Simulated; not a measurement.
Reactions of `CCC=C[SiH3]`.

Computed with an electronic-structure code on PBE0-D4/def2-TZVP structures; ΔE is electronic, products minus reactants. CCSD(T)/CBS is the MP2 limit (def2-TZVPP, def2-QZVPP) plus CCSD(T) − MP2 in def2-TZVPP, frozen cores. This one scheme is used for every species, atoms too. Double bonds are as drawn, so ΔE can hold a change between cis and trans. DFT in def2-TZVPP. No spin–orbit coupling; open shells (•) take unrestricted orbitals. Spin–orbit coupling would lower the free atoms: a little for C, Si. Each species was taken in one conformer, which may not be the lowest.

```json
{"reaction": "`CC/C=C/[SiH3]` → `C[Si]1(C)CC1`", "r2SCAN-D4 (kJ/mol)": "-54", "HF/CBS(def2) (kJ/mol)": "1", "CCSD(T)/CBS(def2) (kJ/mol)": "-38"}
{"reaction": "`CC/C=C/[SiH3]` + HCl → `[SiH3]/C=C\\CCl` + CH₄", "r2SCAN-D4 (kJ/mol)": "17", "HF/CBS(def2) (kJ/mol)": "24", "CCSD(T)/CBS(def2) (kJ/mol)": "22"}
{"reaction": "`CC/C=C/[SiH3]` → 4 C• + 10 H• + Si•", "r2SCAN-D4 (kJ/mol)": "5723", "HF/CBS(def2) (kJ/mol)": "4362", "CCSD(T)/CBS(def2) (kJ/mol)": "5713"}
{"reaction": "`CC/C=C/[SiH3]` → `C[SiH]1CCC1`", "r2SCAN-D4 (kJ/mol)": "-64", "HF/CBS(def2) (kJ/mol)": "-24", "CCSD(T)/CBS(def2) (kJ/mol)": "-57"}
{"reaction": "`CC/C=C/[SiH3]` + `[OH][AlH][SiH3]` → `[SiH3][O][AlH][SiH3]` + `C=CCC`", "r2SCAN-D4 (kJ/mol)": "-102", "HF/CBS(def2) (kJ/mol)": "-130", "CCSD(T)/CBS(def2) (kJ/mol)": "-105"}
{"reaction": "`CC/C=C/[SiH3]` → `C=CCC[SiH3]`", "r2SCAN-D4 (kJ/mol)": "15", "HF/CBS(def2) (kJ/mol)": "20", "CCSD(T)/CBS(def2) (kJ/mol)": "13"}
{"reaction": "`CC/C=C/[SiH3]` + H–F → `FC/C=C/[SiH3]` + CH₄", "r2SCAN-D4 (kJ/mol)": "25", "HF/CBS(def2) (kJ/mol)": "19", "CCSD(T)/CBS(def2) (kJ/mol)": "42"}
{"reaction": "`CC/C=C/[SiH3]` → `C[SiH2]C1CC1`", "r2SCAN-D4 (kJ/mol)": "-21", "HF/CBS(def2) (kJ/mol)": "7", "CCSD(T)/CBS(def2) (kJ/mol)": "-10"}
{"reaction": "`CC/C=C/[SiH3]` + NH₃ → `CC/C=C/N` + SiH₄", "r2SCAN-D4 (kJ/mol)": "44", "HF/CBS(def2) (kJ/mol)": "46", "CCSD(T)/CBS(def2) (kJ/mol)": "55"}
{"reaction": "`CC/C=C/[SiH3]` + H₂ → `C=C[SiH3]` + `CC`", "r2SCAN-D4 (kJ/mol)": "-44", "HF/CBS(def2) (kJ/mol)": "-68", "CCSD(T)/CBS(def2) (kJ/mol)": "-45"}
```

Largest T1 diagnostic: 0.014, for `[OH][AlH][SiH3]`.

Wall times of runs on species here (2 to 15 atoms): PBE0-D4/def2-TZVPP single point (19 runs), 0.05 to 4.5 s each on 2 to 4 threads; r2SCAN-D4/def2-TZVPP single point (19 runs), 0.2 to 7.5 s each on 2 to 4 threads; CCSD(T)/def2-QZVPP single point (7 runs), 0.15 s to 4.8 min each on 2 threads; MP2/def2-QZVPP single point (12 runs), 12 to 49 s each on 2 to 4 threads; PBE0-D4/def2-TZVP vibrational analysis (13 runs), 0.15 s to 5.1 min each on 2 to 4 threads; CCSD(T)/def2-TZVPP single point (19 runs), 0.1 s to 20 min each on 2 to 4 threads. They ran on various AMD EPYC and Arm Neoverse processors (where recorded). Some hosts were shared, so the times are rough. The program was a development build.
